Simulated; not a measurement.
Q: Charge is removed step by step from the 6p down level of Fr3+, starting from [Hg] 6p(up 3, down 1). Level of theory: scalar-relativistic Kohn-Sham, PBEsol, spin-polarised, spherical densities, point nucleus (a radial shooting solver on a logarithmic mesh with Libxc functionals). At the starting occupation the eigenvalue is -35.962 eV. Estimate the energy to remove one whole electron from this level, the eigenvalue at the end, and how far E(n) bends from a straight line.

A: Delta-SCF 40.787 eV; final eigenvalue -45.689 eV; the deviation from the straight line is -1.215 eV at 0.5 electron removed, the largest on the grid computed. Slater's transition state (half an electron removed) gives 40.801 eV. Integrating minus the eigenvalue over the occupation (Janak's theorem) gives 40.809 eV. In this scalar-relativistic scheme the density is built from large components alone, so the theorem holds only approximately. The mean slope of the eigenvalue, de/dn, is 9.73 eV per electron. Ionisation energy of Fr3+ in the NIST Atomic Spectra Database: 39 eV (theoretical).

Beside tabulated values, note that scalar-relativistic runs lack spin-orbit coupling.

Run times: 9 timed runs behind this took 0.4 to 0.66 s of wall time each (median 0.6 s), on one thread (processor not recorded).
